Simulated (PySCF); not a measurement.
C$_{2}$H$_{4}$NO, charge -1, singlet, geometry from GFN2-xTB (a state made from the parent by changing its charge).

Here is a job for PySCF.
```python
from pyscf import gto, scf, mcscf
import numpy

mol = gto.M(
    atom='''
C    -1.31620038   -0.37974608    0.14081929
C     0.15805858    0.07018982   -0.02215611
N     0.99850133   -0.90822317    0.14839619
O     0.37584775    1.27700911   -0.28951924
H    -1.86463898   -0.18047273   -0.78112645
H    -1.35704852   -1.44229134    0.36936295
H    -1.78619155    0.18787683    0.94542557
H     1.96043858   -0.56628586    0.03173943
''',
    basis='6-31g',
    charge=-1,
    verbose=3,
)

mf = scf.RHF(mol)
mf.kernel()
mc = mcscf.CASSCF(mf, 5, 4)
mc.fix_spin_(ss=0.0)
mc = mc.newton()
mc.kernel()
occ = numpy.linalg.eigvalsh(mc.fcisolver.make_rdm1(mc.ci, mc.ncas, mc.nelecas))[::-1]
ss = mc.fcisolver.spin_square(mc.ci, mc.ncas, mc.nelecas)[0]
print('natural occupations', occ.round(4), ' <S^2>', round(ss, 4))
```

Predict the SCF-reference Mulliken (on the basis functions themselves) charges in atom order from CASSCF(4,5)/6-31G (PySCF).

C1 -0.49, C2 0.55, N3 -0.82, O4 -0.80, H5 0.11, H6 0.13, H7 0.11, H8 0.20

What is the computed nuclear repulsion energy (CASSCF(4,5)/6-31G)?

113.0457 Eh

Predict the total energy from CASSCF(4,5)/6-31G.

-207.321674 Ha

Estimate the SCF-reference HOMO-LUMO gap that CASSCF(4,5)/6-31G returns for this input.

14.69 eV. The anion's LUMO is unbound (0.43 Ha above zero) and 6-31G has no diffuse functions, so this gap is largely set by the basis. Diffuse functions would lower it strongly.
